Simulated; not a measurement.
**A barrier at the coupled-cluster level**

Start structure (CH₉GeN, closed shell), relaxed at PBE0-D4/def2-TZVP:

```xyz
12
angstrom
Ge -1.0312 0.8707 0.5778
C -0.1171 -0.5518 1.5445
H -1.7901 0.3166 -0.6430
H -2.0610 1.5758 1.4862
H -0.0356 1.9390 0.0870
H 1.9121 -1.0598 -2.1017
N 1.1540 -0.4686 -1.7837
H 0.4109 -0.1468 2.4087
H -0.8332 -1.2984 1.8904
H 0.5967 -1.0173 0.8650
H 1.4345 0.4910 -1.9460
H 0.3598 -0.6502 -2.3853
```

The step: CH₆Ge ([CH3][GeH3]) + NH₃ → GeNH₅ ([NH2][GeH3]) + CH₄; bonds formed: Ge1–N7, C2–H6; bonds broken: Ge1–C2, H6–N7. Computed with an electronic-structure code (basis: def2-TZVPP and def2-QZVPP); correlated methods freeze the cores. Filled d shells of the heavier atoms are correlated. The def2 sets are not built for correlating such inner shells, so the correlated values are less sure here. Extrapolation: Hartree–Fock as exp(−7.88 √X), correlation as X^−2.97. Energies below are by CCSD(T) at an estimated basis limit (MP2 extrapolated from triple and quadruple zeta, plus CCSD(T) − MP2 in triple zeta).

(1) What are the electronic barrier and the energy of the step, from the start structure to the end structure? (An estimate is asked for; the value comes from the calculation.)

No T1 diagnostic of these runs exceeds 0.012.

## Answers

(1) The calculation gives: Barrier 2.661 eV; step energy -0.084 eV (downhill); reverse barrier, their difference, 2.745 eV. Barrier and step energy count from the start structure, the reverse barrier from the end structure.

The saddle point: One imaginary mode of 987i cm⁻¹.
| pair | start (Å) | saddle (Å) | end (Å) |
| --- | --- | --- | --- |
| Ge1–N7 | 3.48 | 2.00 | 1.84 |
| C2–H6 | 4.20 | 1.62 | 1.09 |
| Ge1–C2 | 1.95 | 2.51 | 3.95 |
| H6–N7 | 1.01 | 1.14 | 2.74 |

Zero-point energy (harmonic, PBE0-D4): ZPE is 2.593 eV at the start and 2.500 eV at the saddle, so the barrier goes from 2.661 to 2.568 eV.

Labels in which every atom is bracketed show which atoms are joined, not bond orders.

For scale, one of the runs: CCSD(T)/def2-TZVPP, 236 basis functions, launched by `dft run in.yaml --threads 4 --pin off --events-out ev --progress --plain --max-ram 9574MiB`. Hardware: 4 CPU threads of an AMD EPYC, shared host. Wall time 4.2 min; peak host memory 4.4 GiB.
